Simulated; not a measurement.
Results of a calculation; reference values are marked as such.
Q: These are the eigenvalues of the occupied orbitals of an atom or ion with whole-number occupations (hartree). Code: a radial shooting solver on a logarithmic mesh with Libxc functionals. Model: Dirac Kohn-Sham, PBE, spin-unpolarised, spherical densities, finite nucleus; Fermi nuclear charge, rms radius of each element as measured or else 0.836 A^(1/3) + 0.57 fm.

| orbital | eigenvalue |
|---|---|
| 1s1/2 | -4494.775 |
| 2s1/2 | -859.4497 |
| 2p1/2 | -830.9172 |
| 2p3/2 | -674.3235 |
| 3s1/2 | -230.3008 |
| 3p1/2 | -217.0961 |
| 3p3/2 | -180.7819 |
| 3d3/2 | -159.6737 |
| 3d5/2 | -152.3889 |
| 4s1/2 | -70.92348 |
| 4p1/2 | -64.88558 |
| 4p3/2 | -55.25730 |
| 4d3/2 | -45.59341 |
| 4d5/2 | -43.82588 |
| 4f5/2 | -31.12538 |
| 4f7/2 | -30.65134 |
| 5s1/2 | -27.24309 |
| 5p1/2 | -24.77746 |
| 5p3/2 | -22.19641 |
| 5d3/2 | -18.41633 |
| 5d5/2 | -17.97809 |

Which element is it, and in what charge state? The configuration may be excited. Open shells, if any, fill j = l - 1/2 first.

A: Z = 94, plutonium, charge +20: Pu20+ in [Xe] 4f14 5d6. The list shows which subshells hold electrons but not how many an open one holds; the 1s level, -4494.8 hartree, gives Z - s = 94.8 by -(Z - s)^2/2, which with screening and relativity narrows Z to a few neighbours, and the depths of the outer levels then fix element, charge and occupations together.

Run time: the run behind this took 0.17 s of wall time on one thread (processor not recorded).
